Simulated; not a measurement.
Calculated with an electronic-structure code (gas phase, PBE0-D4/def2-TZVP geometries, no zero-point term in ΔE). CCSD(T)/CBS adds triple-zeta CCSD(T) − MP2 to the extrapolated MP2 energy (def2 sets, frozen cores). DFT in def2-TZVPP. def2 core potentials past Kr. For Br, Sn outer-core shells are correlated without core-valence functions, which leaves a few kJ/mol of doubt a bond. Scalar relativity is left out up to krypton. One conformer a species, not always the lowest.

Reaction (redistribution): `OB(F)Br` + `CC1=CC(C)=[O+][Sn-]([Cl])[O]1` → `CC1=CC(C)=[O+][B-](O)(F)O1` + `[Cl][Sn][Br]`

```csv
level,ΔE (kJ/mol),difference from CCSD(T)/CBS
LDA (SPW92),-64.1,-24.8
revPBE-D4,-38.2,1.1
B97M-V,-45.5,-6.2
PBE-QIDH,-52.0,-12.7
CAM-B3LYP,-52.6,-13.3
HF/def2-SVP,-60.1,-20.8
MP2/def2-SVP,-41.5,-2.2
CCSD/def2-SVP,-51.2,-11.9
MP2/def2-TZVPP,-37.6,1.7
SCS-MP2/def2-QZVPP,-35.1,4.2
CCSD(T)/CBS,-39.3,0
```

Largest T1 diagnostic among the species: 0.017.

At CCSD(T), def2-SVP lies −9.3 kJ/mol from the extrapolated value and def2-TZVPP −4.2 kJ/mol. The D4 term adds +8.9 kJ/mol with B3LYP and +4.9 kJ/mol with PBE0; it sums over pairs of atoms, weighted by their polarisabilities, and B3LYP, whose exchange is more repulsive, gets the larger term.

B3LYP here is the variant with VWN-RPA as its local correlation; programs differ in this.

CCSD(T)/CBS has its own doubt, a few kJ/mol and more with outer-core shells, so smaller differences from it don't rank the levels.

Wall times of runs on species here (3 to 18 atoms): PBE0-D4/def2-TZVPP single point (4 runs), 1.1 to 6 s each on 2 to 5 threads, plus one NVIDIA H100 GPU for 2 of the runs; PBE0-D4/def2-TZVP vibrational analysis (2 runs), 18 to 33 s each on 2 to 4 threads. They ran on AMD EPYC 7R13 or Arm Neoverse V1 (where recorded). Some hosts and some GPUs were shared, so the times are rough. The program was a development build.
